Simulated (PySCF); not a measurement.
Predicted microwave data (PBE0/pcSseg-1 in PySCF (dipole) on a GFN2-xTB geometry, gas phase) for one isomer of C8H13OP:

- Rotational constants: A = 2230, B = 747.9, C = 725.2 MHz
- Dipole components: |μa| = 2.65 D, |μb| = 2.23 D, |μc| = 3.19 D
- Inertial defect: -205.50 u·Å²
- κ: -0.97

Question: Which structure is it? (One computed conformer of each.)
A. `[CH3:1][C:2]1=[CH:3][P@:4](=[O:5])([CH:6]2[CH2:7][CH2:8]2)[CH2:9][CH2:10]1` with C3–P4–C6–C7 100°, C2–C3–P4–O5 -134°, P4–C6–C7–C8 106°, C3–P4–C9–C10 20°, P4–C9–C10–C2 -24°
B. `[CH2:1]=[P@:2]([CH3:3])([CH2:4][CH3:5])[c:6]1[cH:7][cH:8][cH:9][o:10]1` with C1–P2–C4–C5 -172°, C1–P2–C6–C7 19°
C. `[CH3:1][C:2]([CH3:3])([CH3:4])[PH:5][c:6]1[cH:7][cH:8][o:9][cH:10]1` with C2–P5–C6–C7 -88°
D. `[CH2:1]=[CH:2][CH2:3][P:4]1[CH2:5][CH2:6][C:7](=[O:8])[CH2:9][CH2:10]1` with C1–C2–C3–P4 113°, C2–C3–P4–C5 -77°, C3–P4–C5–C6 -159°, P4–C5–C6–C7 64°, C5–C6–C7–O8 118°, C6–C7–C9–C10 61°
E. `[CH2:1]=[C:2]([CH3:3])[P:4]([C:5]([CH3:6])=[O:7])[CH:8]1[CH2:9][CH2:10]1` with C1–C2–P4–C5 118°, C2–P4–C5–C6 -67°, C2–P4–C8–C9 136°
F. `[CH2:1]=[CH:2][P@@:3]([CH3:4])(=[O:5])[C:6]1=[CH:7][CH2:8][CH2:9][CH2:10]1` with C1–C2–P3–C4 -128°, C2–P3–C6–C7 -127°, C6–C7–C8–C9 12°, C7–C8–C9–C10 -20°, C8–C9–C10–C6 21°, P3–C6–C10–C9 168°

Answer: A. It is CC1=C[P@](=O)(C2CC2)CC1, a near-prolate asymmetric top, point group C1. The candidates at the same level (rigid rotor, commonest isotopes):

```
                 SMILES  A (MHz)  B (MHz)  C (MHz)  μa (D)  μb (D)  μc (D)  Δ (u·Å²)  point group                        rotor
   C=C(C)P(C(C)=O)C1CC1     1378     1025    743.6    0.65    2.04    0.05   -180.27           C1               asymmetric top
       C=CCP1CCC(=O)CC1     2440    643.4    570.5    2.08    0.88    0.51   -106.70           C1  near-prolate asymmetric top
CC1=C[P@](=O)(C2CC2)CC1     2230    747.9    725.2    2.65    2.23    3.19   -205.50           C1  near-prolate asymmetric top
   C=[P@](C)(CC)c1ccco1     1703    899.5    784.0    0.68    2.66    0.70   -213.98           C1               asymmetric top
C=C[P@@](C)(=O)C1=CCCC1     1949    729.4    718.0    1.89    2.49    2.30   -248.32           C1  near-prolate asymmetric top
       CC(C)(C)Pc1ccoc1     2366    686.4    676.3    0.31    0.51    1.05   -202.63           C1  near-prolate asymmetric top
```

`C=C(C)P(C(C)=O)C1CC1` has A 38 % too low; `CC(C)(C)Pc1ccoc1` has B 8 % too low; `C=[P@](C)(CC)c1ccco1` has A 24 % too low; `C=C[P@@](C)(=O)C1=CCCC1` has A 13 % too low; `C=CCP1CCC(=O)CC1` has C 21 % too low. No structure here is proved a minimum.

Time and hardware: 6 timed runs behind this (PBE0/pcSseg-1 NMR shielding; inputs of 23 atoms) took 95 s to 3.4 min of wall time each (median 2.4 min), on one thread of Arm Neoverse N1 (where recorded). Some hosts were shared with other jobs, which can slow a run.
